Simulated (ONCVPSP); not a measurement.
**Building the ONCV potential for antimony (Sb) (PBE, scalar-relativistic).**

```
Element                 : Sb
Generator               : ONCVPSP 4.0.1
Type                    : optimised norm-conserving Vanderbilt (ONCV)
Functional              : PBE
Relativity              : scalar-relativistic
Frozen core             : [Kr] 4d10
Valence charge          : 5
Reference configuration : 5s2 5p2 (charge +1)
Partial waves           : 5s: rc 1.85 bohr, ncon 4, nbas 7, qcut 3.6 1/bohr, 2 projectors, debl 2.3 Ha; 5p: rc 1.75 bohr, ncon 3, nbas 7, qcut 5 1/bohr, 2 projectors, debl 3.4 Ha; d scattering state at 0.46 Ha: rc 1.50 bohr, ncon 4, nbas 7, qcut 5.7 1/bohr, 1 projector
Local potential         : polynomial inside 1.35 bohr (lpopt 5, dvloc0 0 Ha)
Core correction         : Teter function fitted to the true core (icmod 2), fcfact 0.15
```

All-electron outer shells of the reference configuration (PBE, scalar-relativistic, ld1.x):

| shell | level (eV) | outermost node (bohr) | outermost maximum (bohr) |
| --- | --- | --- | --- |
| 4p | -110.31 | 0.39 | 0.76 |
| 4d | -42.01 | 0.38 | 0.84 |
| 5s | -20.64 | 0.95 | 1.88 |
| 5p | -11.99 | 1.04 | 2.24 |

Problem. Does the generator finish with these settings?

Solution. No. ONCVPSP 4.0.1 stopped with "ERROR pspot: first pseudo wave function has node, program will stop": the optimised pseudo-wave of the first projector has a node, so the radial equation cannot be inverted for a potential. It happened in the s channel.

Cost: the ONCVPSP run behind this lasted 0.19 s of wall time on one thread (processor not recorded).
